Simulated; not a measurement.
Results at the PBE0-D4/def2-TZVP geometry: HOMO–LUMO gap (PBE0/def2-TZVPP) 7.06 eV; size of the dipole moment (ωB97M-V/def2-TZVPP) 1.00 D; LUMO energy (ωB97M-V/def2-TZVPP) 0.95 eV.

Which molecule gave them?
A. `CS[Si](F)(F)Cl`
B. `CC(C)O[SiH](F)F`
C. `Cl[SiH2]I`
D. `C#C[Si](C)(C)Cl`

C. The others give `CC(C)O[SiH](F)F`: 9.65, 2.55, 2.37; `CS[Si](F)(F)Cl`: 7.58, 2.04, 1.72; `C#C[Si](C)(C)Cl`: 8.00, 2.00, 1.84.

Wall times of runs on species here: PBE0-D4/def2-TZVP vibrational analysis (2 runs), 22 s to 2.7 min each. They ran on 2 to 4 threads of Arm Neoverse V1 (where recorded). Some shared hosts; development build.
